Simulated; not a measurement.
Po II, configuration [Hg] 6p3. All-electron calculation, Dirac Kohn-Sham, PBE, spin-unpolarised, spherical densities, point nucleus; open shells are shared between the two j in proportion to 2j + 1. Program: a radial shooting solver on a logarithmic mesh with Libxc functionals.

Normalised radial functions P(r) = r R(r) (large component), r in bohr:

r           5p1/2    6p1/2    6p3/2
0.002738   0.0403   0.0133   0.0039
0.004354   0.0680   0.0223   0.0087
0.00687    0.1144   0.0376   0.0186
0.01084    0.1876   0.0616   0.0371
0.0171     0.2828   0.0929   0.0664
0.02698    0.3510   0.1152   0.0980
0.04257    0.2643   0.0864   0.0971
0.06717   -0.0989  -0.0333   0.0110
0.1068    -0.4844  -0.1588  -0.1274
0.1685    -0.1290  -0.0380  -0.0842
0.2659     0.6754   0.2215   0.1711
0.4195     0.1359   0.0138   0.0922
0.6619    -1.1490  -0.3572  -0.2987
1.044     -1.0003   0.0238  -0.1113
1.648     -0.2528   0.6499   0.5051
2.621     -0.0162   0.6476   0.6703
4.135     -0.0002   0.2536   0.3351
6.524     0.0000   0.0350   0.0631

5p1/2: eigenvalue -134.52 eV, 3 radial nodes at r = 0.0609, 0.180, 0.439 bohr, <r> = 0.859 bohr, 90 % of the charge inside 1.23 bohr. 6p1/2: eigenvalue -15.023 eV, 4 radial nodes at r = 0.0607, 0.179, 0.425, 1.03 bohr, <r> = 2.41 bohr, 90 % of the charge inside 3.55 bohr. 6p3/2: eigenvalue -12.214 eV, 4 radial nodes at r = 0.0697, 0.198, 0.466, 1.14 bohr, <r> = 2.72 bohr, 90 % of the charge inside 4.01 bohr.

The run behind this took 0.18 s (wall time) on one thread (processor not recorded).
